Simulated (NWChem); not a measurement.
```tsv
	SMILES	formula	geometry optimised at
A	[SiH3][Ge][SH]	GeSiH4S, singlet	PBE0/def2-SVP
B	[SiH3][Sn][SH]	SnSiH4S, singlet	PBE0/def2-SVP
C	[C-](->[CuH])#[O+]	CHCuO	PBE0/def2-SVP
D	[OH][Bi]([OH])[OH]	BiH3O3	PBE0/def2-SVP
```

Problem. Rank by vertical ionisation energy (ΔSCF), lowest first, as NWChem gives it at PBE0/def2-SVP; def2 core potentials past Kr. Flexible species stand in one conformer each, which need not be the lowest.

Solution. B (8.29 eV), A (8.51 eV), C (9.06 eV), D (9.97 eV)
